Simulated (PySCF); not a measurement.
The PySCF input:
```python
from pyscf import gto, scf

mol = gto.M(
    atom='''
Cl   -1.38915200   -0.17507237    0.03623305
C    -0.01953323    0.78443230    0.03618398
Cl    1.39604608   -0.10178609   -0.04900387
''',
    basis='3-21g',
    verbose=3,
)

mf = scf.RHF(mol)
mf.kernel()
mf.analyze()
```

Q: Estimate the HOMO energy that HF/3-21G (PySCF) returns for this input.

A: -10.72 eV

Q: Give the HOMO-LUMO gap at the level HF/3-21G.

A: 11.61 eV

Q: What number of basis functions does HF/3-21G give?

A: 35

Q: Give the dipole moment at the level HF/3-21G.

A: 1.20 D

Q: Predict the nuclear repulsion energy from HF/3-21G.

A: 119.4183 Eh

Q: Predict the total energy from HF/3-21G.

A: -952.0819 Eh
